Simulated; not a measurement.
Species: Hs4+. Configuration: [Rn] 5f14 6d4.

Method: scalar-relativistic Kohn-Sham, PBEsol, spin-polarised, spherical densities, finite nucleus; open shells are filled with parallel spins first (spin-orbit coupling, left out, can overturn this in heavy ions); Fermi nuclear charge, rms radius 5.97 fm (estimated from 0.836 A^(1/3) + 0.57 fm); computed with a radial shooting solver on a logarithmic mesh with Libxc functionals.

Energy parts (eV):
part                       energy
total                 -1156816.95
kinetic                1485481.47
electron-nucleus      -3038028.57
Hartree                 412757.15
exchange-correlation    -17027.00

Orbitals (lengths in bohr, moments of r in powers of bohr; r(max) is where P^2 peaks; r(90%) holds 90 % of the orbital's charge):
| orbital | occ. | eigenvalue (eV) | <r^2> | r(max) | r(90%) |
|---|---|---|---|---|---|
| 1s down | 1 | -174114.3 | 0.0001599 | 0.005806 | 0.0199 |
| 1s up | 1 | -174114.3 | 0.0001599 | 0.005806 | 0.0199 |
| 2s up | 1 | -34849.67 | 0.002335 | 0.03684 | 0.0696 |
| 2s down | 1 | -34849.54 | 0.002335 | 0.03684 | 0.0696 |
| 2p up | 3 | -26868.05 | 0.002341 | 0.03347 | 0.0717 |
| 2p down | 3 | -26867.93 | 0.002341 | 0.03347 | 0.0717 |
| 3s up | 1 | -9269.989 | 0.01512 | 0.1060 | 0.169 |
| 3s down | 1 | -9269.939 | 0.01512 | 0.1060 | 0.169 |
| 3p up | 3 | -7127.926 | 0.01764 | 0.1133 | 0.185 |
| 3p down | 3 | -7127.874 | 0.01764 | 0.1133 | 0.185 |
| 3d up | 5 | -5722.117 | 0.01498 | 0.09360 | 0.175 |
| 3d down | 5 | -5722.025 | 0.01498 | 0.09360 | 0.175 |
| 4s up | 1 | -2617.375 | 0.06775 | 0.2348 | 0.350 |
| 4s down | 1 | -2617.267 | 0.06775 | 0.2348 | 0.350 |
| 4p up | 3 | -1922.983 | 0.08401 | 0.2598 | 0.392 |
| 4p down | 3 | -1922.884 | 0.08401 | 0.2598 | 0.392 |
| 4d up | 5 | -1387.595 | 0.09058 | 0.2624 | 0.413 |
| 4d down | 5 | -1387.478 | 0.09058 | 0.2624 | 0.413 |
| 4f up | 7 | -875.0895 | 0.08289 | 0.2219 | 0.408 |
| 4f down | 7 | -874.9787 | 0.08288 | 0.2219 | 0.408 |
| 5s up | 1 | -681.0922 | 0.2655 | 0.4705 | 0.685 |
| 5s down | 1 | -680.8395 | 0.2656 | 0.4705 | 0.685 |
| 5p up | 3 | -452.4663 | 0.3519 | 0.5346 | 0.793 |
| 5p down | 3 | -452.2448 | 0.3519 | 0.5346 | 0.793 |
| 5d up | 5 | -261.2993 | 0.4598 | 0.5903 | 0.920 |
| 5d down | 5 | -261.0733 | 0.4592 | 0.5904 | 0.919 |
| 6s up | 1 | -148.1004 | 1.170 | 0.9534 | 1.45 |
| 6s down | 1 | -146.9172 | 1.155 | 0.9506 | 1.44 |
| 6p up | 3 | -90.4425 | 1.827 | 1.160 | 1.82 |
| 6p down | 3 | -88.1740 | 1.793 | 1.151 | 1.80 |
| 5f up | 7 | -86.1595 | 0.7536 | 0.6697 | 1.23 |
| 5f down | 7 | -85.5996 | 0.7409 | 0.6692 | 1.21 |
| 6d up | 4 | -45.5745 | 3.456 | 1.521 | 2.55 |
| 6d down | 0 | -42.3894 | 3.472 | 1.504 | 2.57 |

The highest occupied level is 6d up at -45.575 eV. Spin moment in Bohr magnetons: 4. The spin density at the nucleus is -155.9 e/bohr^3 (1s -0.9, 2s -9.0, 3s 3.0, 4s 4.8, 5s 1.0, 6s -154.7). The density falls to 0.001 e/bohr^3 at r = 3.39 bohr. The electron density at the nucleus is 2.816e+07 e/bohr^3 (large components only).

Run time: the calculation behind this took 0.39 s of wall time on one thread (processor not recorded).
